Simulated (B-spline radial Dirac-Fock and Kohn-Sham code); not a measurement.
# Compton profile of Db⁷⁰⁺

System: Db⁷⁰⁺, 1s2 2s2 2p6 3s2 3p6 3d10 4s2 4p5 (predicted ground configuration).

Input file task.json (cfg lists n, l and occupation; rrms is the nuclear radius in fm):

```json
{"items": [{
  "Z": 105,
  "q": 70,
  "cfg": [[1, 0, 2], [2, 0, 2], [2, 1, 6], [3, 0, 2], [3, 1, 6], [3, 2, 10], [4, 0, 2], [4, 1, 5]],
  "A": 268,
  "rrms": 5.9599,
  "do": ["scatter"],
  "s": [0.0, 0.05, 0.1, 0.15, 0.2, 0.25, 0.3, 0.35, 0.4, 0.45, 0.5, 0.6, 0.7, 0.8, 0.9, 1.0, 1.1, 1.2, 1.4, 1.6, 1.8, 2.0, 2.5, 3.0, 3.5, 4.0, 5.0, 6.0],
  "pz": [0, 0.1, 0.2, 0.3, 0.4, 0.5, 0.6, 0.8, 1.0, 1.2, 1.4, 1.6, 1.8, 2.0, 2.5, 3.0, 4.0, 5.0, 7.0, 10.0, 15.0, 20.0, 30.0, 40.0, 60.0, 100.0],
  "hv_scatter": [1000, 2000, 8047.8, 10000, 20000, 200000, 500000, 1000000]
}]}
```

Command: `python xray_run.py task.json out`

Calculated with a radial B-spline solver, using the impulse approximation on configuration-average Dirac-Fock orbitals. pz is in atomic units of momentum; subshell profiles are per electron, for a selection of subshells; open shells are spread over both j values by their weights.

```
 pz   J total   J 2p1/2   J 2p3/2   J 3p1/2   J 4p3/2
  0     1.027    0.0101    0.0130    0.0269    0.0549
0.6     1.024    0.0101    0.0130    0.0269    0.0549
0.8     1.023    0.0101    0.0130    0.0269    0.0549
  1     1.020    0.0101    0.0130    0.0269    0.0549
1.2     1.017    0.0101    0.0130    0.0269    0.0549
1.4     1.013    0.0101    0.0130    0.0269    0.0548
1.6     1.009    0.0101    0.0130    0.0269    0.0548
1.8     1.004    0.0101    0.0130    0.0269    0.0547
  2    0.9991    0.0101    0.0130    0.0269    0.0545
2.5    0.9835    0.0101    0.0130    0.0269    0.0540
  3    0.9645    0.0101    0.0130    0.0269    0.0531
  4    0.9173    0.0101    0.0130    0.0268    0.0498
  5    0.8604    0.0101    0.0130    0.0265    0.0445
  7    0.7353    0.0101    0.0130    0.0257    0.0301
 10    0.5776    0.0101    0.0128    0.0228    0.0118
 15    0.4204   0.00983    0.0123    0.0152   0.00606
 20    0.2948   0.00936    0.0112   0.00777   0.00451
 30    0.1375   0.00772   0.00807   0.00155  0.000691
 40   0.07288   0.00569   0.00497  0.000973  0.000470
 60   0.02623   0.00259   0.00155  0.000728  0.000236
100  0.006839  0.000516  0.000158  0.000164  2.42e-05
```

J(0) = 1.027. The 4p3/2 subshell gives the largest part, 18 %.

Mean momentum ⟨p⟩ by subshell (a.u.): 1s1/2 148, 2s1/2 52.4, 2p1/2 67.1, 2p3/2 48.5, 3s1/2 25.7, 3p1/2 30.3, 3p3/2 24.9, 3d3/2 29.7, 3d5/2 28.3, 4s1/2 15.6, 4p1/2 17.5, 4p3/2 15.5.
